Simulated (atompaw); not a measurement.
## Building the PAW (atompaw) potential for Eu (LDA (PW92), scalar-relativistic).

- Element: europium
- Generator: atompaw 4.2.0.5
- Type: PAW
- Functional: LDA (PW92)
- Relativity: scalar-relativistic
- Frozen core: [Kr] 4d10 5s2
- Valence charge: 15
- Reference configuration: 4f6 5p6 5d1 6s2 6p0
- Partial waves: 6s (bound): rc 3.00 bohr; 6s channel at 0.7 Ry: rc 3.00 bohr; 5p (bound): rc 2.75 bohr; 6p (bound, empty): rc 3.00 bohr; 5d (bound): rc 3.00 bohr; 5d channel at 2.6 Ry: rc 3.00 bohr; 4f (bound): rc 1.70 bohr; 4f channel at 0.5 Ry: rc 1.70 bohr
- Local potential: bessel scheme, radius 2.90 bohr
- Core correction: smooth core density matched at 1.60 bohr
- Augmentation charge: besselshape compensation charge, radius 2.80 bohr; PAW radius 3.00 bohr; waves and projectors: custom rrkj gramschmidtortho

All-electron outer shells of the reference configuration (LDA (PW92), scalar-relativistic, ld1.x):

```json
{"shell": "4d", "level (eV)": "-141.45", "outermost node (bohr)": "0.27", "outermost maximum (bohr)": "0.57"}
{"shell": "5s", "level (eV)": "-48.35", "outermost node (bohr)": "0.67", "outermost maximum (bohr)": "1.21"}
{"shell": "5p", "level (eV)": "-26.73", "outermost node (bohr)": "0.72", "outermost maximum (bohr)": "1.38"}
{"shell": "4f", "level (eV)": "-8.57", "outermost node (bohr)": "–", "outermost maximum (bohr)": "0.58"}
{"shell": "6s", "level (eV)": "-4.20", "outermost node (bohr)": "1.63", "outermost maximum (bohr)": "3.38"}
{"shell": "5d", "level (eV)": "-2.79", "outermost node (bohr)": "0.81", "outermost maximum (bohr)": "2.00"}
{"shell": "6p", "level (eV)": "-1.39", "outermost node (bohr)": "1.96", "outermost maximum (bohr)": "4.63"}
```

What the tests gave:

```
Cutoffs needed                                           : 45 Ry and 80 Ry (the cutoffs (Ry, on a coarse ladder) from which the occupation-weighted sum of valence levels, in a spherical-Bessel basis at the reference potential, stays within 10 and 1 mRy of its value at 400 Ry)
Ghost test                                               : no extra level below or beside the all-electron valence levels (s, p, d, f tested) (spherical-Bessel basis up to 400 Ry, 20 bohr box)
Lowest eigenvalue of the overlap operator                : 0.24 (f channel)
Overlap eigenvalues printed by atompaw (projector basis) : 0.656, 1.18, 1.67, 2.2, 5.87, 19.8, 37.8, 178
Share of each valence orbital outside the PAW sphere     : 6s 76 %, 5p 2 %, 6p 93 %, 5d 36 %, 4f 0 %
```

Generation and tests took about 13 s on one core of a shared server CPU.
